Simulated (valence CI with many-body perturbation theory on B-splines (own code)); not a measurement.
Energy levels of Cf⁵⁹⁺

Computed by configuration interaction combined with many-body perturbation theory (CI+MBPT): three valence electrons over a frozen Dirac-Fock core [Kr], a basis of 7 s, 7 p, 8 d, 6 f, 4 g, 1 h functions for each j, with the one-electron correlation potential Σ1 (screened to all orders), the two-electron term Σ2, the three-electron term Σ3, Breit, model QED; selected single and double excitations, second order for the rest, scaled by the run's own slope (own B-spline code, finite nucleus).

The last digits are not significant, and no measured levels were compared; by estimate large intervals hold to a few tenths of a per cent, small ones and those within an open d or f shell to about a per cent. Excitations out of the core, of the other parity, are not computed and may begin above about 202 eV (a cautious bound); beyond it only levels of the ground parity were kept, without lifetimes.

Levels 1 to 19 of 19, with energies above the lowest level, (4d3/2^3) J=3/2. "Leading %" is the weight of the configuration and term that name the level; weights of strongly mixed levels are sums over their largest components and can fall short. In the jj column 3d3/2^4 stands for four electrons in 3d with j = 3/2. Lifetimes count E1, E2, E3, M1 and M2 decay at the calculated energies, and are blank where another channel may lead or the interval is too uncertain; long ones can be off by a factor of two.

```tsv
No.	Configuration	Term	J	E (cm⁻¹)	Leading %	Leading jj	g	Lifetime
1	4d³	²D	3/2	0	43	4d3/2^3 (100 %)	0.755	
2	4d³	⁴F	5/2	616620	78	4d3/2^2 4d5/2 (100 %)	1.060	198 ns
3	4d³	⁴P	3/2	641840	38	4d3/2^2 4d5/2 (100 %)	1.152	256 ns
4	4d³	²H	9/2	665580	50	4d3/2^2 4d5/2 (100 %)	1.023	
5	4d³	²G	7/2	667860	51	4d3/2^2 4d5/2 (99 %)	1.029	145 μs
6	4d³	⁴P	1/2	668470	56	4d3/2^2 4d5/2 (100 %)	1.773	687 ns
7	4d³	²D	5/2	781590	52	4d3/2^2 4d5/2 (99 %)	1.201	2.99 μs
8	4d³	⁴F	7/2	1273900	72	4d3/2 4d5/2^2 (100 %)	1.139	118 ns
9	4d³	⁴F	9/2	1299700	48	4d3/2 4d5/2^2 (100 %)	1.128	199 ns
10	4d³	⁴P	3/2	1319000	40	4d3/2 4d5/2^2 (100 %)	1.093	109 ns
11	4d³	²P	1/2	1333700	56	4d3/2 4d5/2^2 (100 %)	1.547	160 ns
12	4d³	⁴P	5/2	1334500	48	4d3/2 4d5/2^2 (99 %)	1.334	186 ns
13	4d³	²H	11/2	1343900	100	4d3/2 4d5/2^2 (100 %)	1.082	528 ns
14	4d³	²F	7/2	1382400	74	4d3/2 4d5/2^2 (100 %)	1.074	416 ns
15	4d³	²F	5/2	1384300	45	4d3/2 4d5/2^2 (99 %)	1.070	321 ns
16	4d³	²D	3/2	1479500	85	4d3/2 4d5/2^2 (99 %)	0.848	249 ns
17	4d³	²G	9/2	1957200	47	4d5/2^3 (100 %)	1.176	
18	4d³	²P	3/2	2017100	46	4d5/2^3 (99 %)	1.171	
19	4d³	²D	5/2	2063600	57	4d5/2^3 (99 %)	1.177
```

The ionisation energy to 4d² ³F2 of the next ion comes out as 3829.7 eV (NIST: 3828 ± 7 eV (theoretical)). All 19 levels together are meant to be complete up to 1632400 cm⁻¹.

The run behind this took 43 s of wall time on one thread of Intel Xeon at 2.3 GHz. The host was shared, so the time is rough.
